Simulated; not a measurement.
Input (RI-MP2/def2-TZVPP):
A basis named .json is the Basis Set Exchange file of that set.

Input:
```yaml
crystal:
  periodic: [false, false, false]
  atoms:
    - {symbol: Br, position_ang: [0.42877912, 0.09205850, 0.55726937]}
    - {symbol: H, position_ang: [-0.38460798, 1.11982315, 1.13864595]}
    - {symbol: O, position_ang: [-1.38649416, -0.34871627, -1.87152684]}
    - {symbol: H, position_ang: [-1.80168252, -1.23196210, -1.90147051]}
    - {symbol: H, position_ang: [-0.97347071, -0.11130908, -2.72384759]}
    - {symbol: H, position_ang: [-0.75555457, -0.20886916, -1.04554114]}
basis:
  gaussian:
    orbitals: def2-TZVPP
    fitting: {mean_field: def2-universal-jkfit, correlation: def2-TZVPP-RIFIT.json}
total_charge: 1
magnetization: {spin_polarized: false}
correlation: {method: mp2, electrons: outside_noble_gas}
```

Output:

```
Functional definition: HF
integrals: 0.06 GiB planned
415 factors; integrals over basis functions are off by at most 1.1e0 eV
355 factors; integrals over basis functions are off by at most 1.2e2 eV
mean field: 0.30 GiB planned
mean field evaluation 1: about -72089.3601 eV, gradient 4.6e1 eV
mean field evaluation 2: about -72091.7462 eV, gradient 2.7e1 eV
mean field evaluation 4: about -72092.7486 eV, gradient 7.2e-1 eV
mean field evaluation 8: about -72092.7507 eV, gradient 2.4e-6 eV
mean field -72092.75068217 eV, -2649.3597213484 hartree, gradient 2.4e-6 eV, S^2 0.000000; 0 other end points of the search recorded, 0 dependent functions left out
15 core orbitals not correlated
reference -72092.75068217 eV, -2649.3597213484 hartree; 8, 8 occupied and 112, 112 virtual orbitals, 355 factors
second order -11.95401939 eV of doubles, -0.00000000 eV of singles
Total energy: -72104.70470156 eV, -2649.7990234582 hartree
```
